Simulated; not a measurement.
Results of a calculation; reference values are marked as such.
Rn2+, 84 electrons, occupied as [Hg] 6p4.

Code: a radial shooting solver on a logarithmic mesh with Libxc functionals. Model: scalar-relativistic Kohn-Sham, SCAN, spin-polarised, spherical densities, finite nucleus; open shells are filled with parallel spins first (spin-orbit coupling, left out, can overturn this in heavy ions); meta-GGA in the generalised Kohn-Sham scheme; Fermi nuclear charge, rms radius 5.6915 fm.

Energy parts (eV):
| part | energy |
|---|---|
| total | -640824.16 |
| kinetic | 734358.75 |
| electron-nucleus | -1605665.81 |
| Hartree | 241924.94 |
| exchange-correlation | -11442.03 |

Orbitals (lengths in bohr, moments of r in powers of bohr; <r^-3> diverges for s and p1/2; r(90%) holds 90 % of the orbital's charge):
orbital  occ.  eigenvalue (eV)      <r>  <r^-3>  r(90%)   <1/r>
1s up       1        -98684.91  0.01504       -  0.0277   109.2
1s down     1        -98684.86  0.01504       -  0.0277   109.2
2s up       1        -18019.91  0.06323       -  0.0985   25.73
2s down     1        -18019.88  0.06323       -  0.0985   25.73
2p up       3        -15283.82  0.05799   35870  0.0947   22.18
2p down     3        -15283.77  0.05799   35870  0.0947   22.18
3s up       1        -4449.140   0.1630       -   0.239   9.529
3s down     1        -4449.104   0.1630       -   0.239   9.529
3p up       3        -3671.635   0.1659    8481   0.248   8.511
3p down     3        -3671.591   0.1659    8481   0.248   8.511
3d up       5        -2923.698   0.1507   993.8   0.233   7.945
3d down     5        -2923.649   0.1507   993.8   0.233   7.945
4s up       1        -1083.374   0.3565       -   0.510   4.122
4s down     1        -1083.324   0.3565       -   0.510   4.121
4p up       3        -827.7189   0.3812    2142   0.551   3.683
4p down     3        -827.6754   0.3812    2142   0.551   3.683
4d up       5        -545.3627   0.3986   225.6   0.592   3.319
4d down     5        -545.2992   0.3986   225.6   0.591   3.319
4f up       7        -238.8336   0.4072   47.95   0.639   2.950
4f down     7        -238.7410   0.4072   47.96   0.639   2.951
5s up       1        -224.7867   0.7701       -    1.09   1.784
5s down     1        -224.7504   0.7707       -    1.09   1.782
5p down     3        -150.3279   0.8704   441.7    1.24   1.541
5p up       3        -150.2996   0.8703   442.6    1.25   1.542
5d up       5         -67.0150    1.075   34.60    1.59   1.223
5d down     5         -66.8287    1.070   34.84    1.58   1.228
6s up       1         -41.9534    1.827       -    2.61  0.7067
6s down     1         -40.0100    1.801       -    2.57  0.7198
6p up       3         -26.1676    2.228   59.39    3.21  0.5694
6p down     1         -24.1421    2.250   58.86    3.26  0.5656

The highest occupied level is 6p down at -24.142 eV. The density falls to 0.001 e/bohr^3 at r = 3.99 bohr.

Timing: the calculation behind this needed 0.33 s of wall time on one thread (processor not recorded).
